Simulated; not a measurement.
All-electron atom: Db4+ in [Rn] 5f14 6d1 (the NIST ground configuration). Method: Dirac Kohn-Sham, BLYP, spin-unpolarised, spherical densities, finite nucleus; open shells fill j = l - 1/2 first; Fermi nuclear charge, rms radius 5.96 fm (estimated from 0.836 A^(1/3) + 0.57 fm); computed with a radial shooting solver on a logarithmic mesh with Libxc functionals.

Unscreened Slater integrals over Kohn-Sham orbitals (cm^-1). Large and small components are both included. Empty in this configuration: 7s1/2.

F0(6d3/2,6d3/2): 102900
F2(6d3/2,6d3/2): 55645
F0(6d3/2,5f7/2): 126430
F2(6d3/2,5f7/2): 40695
G3(6d3/2,5f7/2): 15457
G5(6d3/2,5f7/2): 11962
F0(6d3/2,5f5/2): 126890
F2(6d3/2,5f5/2): 39698
G1(6d3/2,5f5/2): 17561
G3(6d3/2,5f5/2): 14399
F0(6d3/2,6p3/2): 115380
F2(6d3/2,6p3/2): 58977
G1(6d3/2,6p3/2): 70093
G3(6d3/2,6p3/2): 43992
F0(6d3/2,7s1/2): 86475
G2(6d3/2,7s1/2): 30136
F0(5f7/2,5f7/2): 219420
F2(5f7/2,5f7/2): 109950
F4(5f7/2,5f7/2): 72358
F6(5f7/2,5f7/2): 53373
F0(5f7/2,5f5/2): 222380
F2(5f7/2,5f5/2): 111440
F4(5f7/2,5f5/2): 73373
G2(5f7/2,5f5/2): 111190
G4(5f7/2,5f5/2): 73239
G6(5f7/2,5f5/2): 54045
F0(5f7/2,6p3/2): 158440
F2(5f7/2,6p3/2): 64578
G2(5f7/2,6p3/2): 35116
G4(5f7/2,6p3/2): 27002
F0(5f7/2,7s1/2): 97994
G3(5f7/2,7s1/2): 5759.0
F0(5f5/2,5f5/2): 225470
F2(5f5/2,5f5/2): 113100
F4(5f5/2,5f5/2): 74531
F0(5f5/2,6p3/2): 159380
F2(5f5/2,6p3/2): 63598
G2(5f5/2,6p3/2): 33047
G4(5f5/2,6p3/2): 25656
F0(5f5/2,7s1/2): 98255
G3(5f5/2,7s1/2): 5522.3
F0(6p3/2,6p3/2): 135880
F2(6p3/2,6p3/2): 74685
F0(6p3/2,7s1/2): 92209
G1(6p3/2,7s1/2): 14382
F0(7s1/2,7s1/2): 77971

The run behind this needed 0.3 s on one thread (processor not recorded).
